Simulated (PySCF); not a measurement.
Compound: CH6BO2P.
SMILES: `COB(O)P`

Method used: EOM-IP-CCSD/aug-cc-pVDZ in PySCF, restricted Hartree–Fock reference, frozen core, non-relativistic, gas phase, PBE0-D3(BJ)/def2-SVP geometry.

Hartree–Fock orbital energies give these Koopmans values (eV): HOMO 9.96, HOMO-1 12.39, HOMO-2 12.75, HOMO-3 13.89, HOMO-4 14.24, HOMO-5 15.02, HOMO-6 15.43, HOMO-7 17.68.

Q: What vertical ionisation energies does EOM-IP-CCSD give?

A: 
| leading hole (HF orbital) | Koopmans (eV) | EOM-IP-CCSD (eV) | change (eV) | one-hole share |
| --- | --- | --- | --- | --- |
| HOMO | 9.96 | 9.57 | -0.39 | 0.96 |
| HOMO-2 | 12.75 | 11.12 | -1.63 | 0.95 |
| HOMO-1 | 12.39 | 11.37 | -1.02 | 0.95 |
| HOMO-4 | 14.24 | 12.90 | -1.34 | 0.95 |
| HOMO-3 | 13.89 | 13.17 | -0.72 | 0.95 |
| HOMO-5 | 15.02 | 13.46 | -1.56 | 0.94 |
| HOMO-6 | 15.43 | 13.60 | -1.83 | 0.95 |
| HOMO-7 | 17.68 | 16.05 | -1.63 | 0.94 |

Q: Does the order of the lines follow the orbital energies?

A: No: the HOMO-2 hole (11.12 eV) falls below the HOMO-1 hole (11.37 eV); the HOMO-4 hole (12.90 eV) falls below the HOMO-3 hole (13.17 eV). The corrections run from -1.83 to -0.39 eV, with a mean of -1.27 eV over the 8 lines; no line lies above its Koopmans value. Koopmans values leave out both the relaxation of the orbitals and the change in correlation energy.

Q: At what kinetic energies would He I light (21.22 eV) eject these electrons?

A: 11.65 eV (HOMO), 10.10 eV (HOMO-2), 9.85 eV (HOMO-1), 8.32 eV (HOMO-4), 8.05 eV (HOMO-3), 7.76 eV (HOMO-5), 7.62 eV (HOMO-6), 5.17 eV (HOMO-7).

Q: What total energy has the lowest final state, and which wavelength reaches it?

A: E(CCSD) + ionisation energy = -557.44382 + 0.35187 = -557.09195 Eh, at the geometry of the initial state. The threshold wavelength is 1239.84 eV nm/9.57 eV = 129.6 nm.

Lines less than 0.15 eV apart could change places at a higher level. One root was sought for each valence orbital with −ε under 21 eV, eight at most, so deeper holes and satellites are missing; no vibrational structure.

The values belong to the conformer `[CH3:1][O:2][B:3]([OH:4])[PH2:5]`: C1–O2–B3–O4 178°, H–O4–B3–O2 -1°, H–P5–B3–O2 -57°, H–P5–B3–O2 -152°.

Timing: the PySCF run behind this (11 atoms in its input) took 10 min of wall time on one thread (processor not recorded).
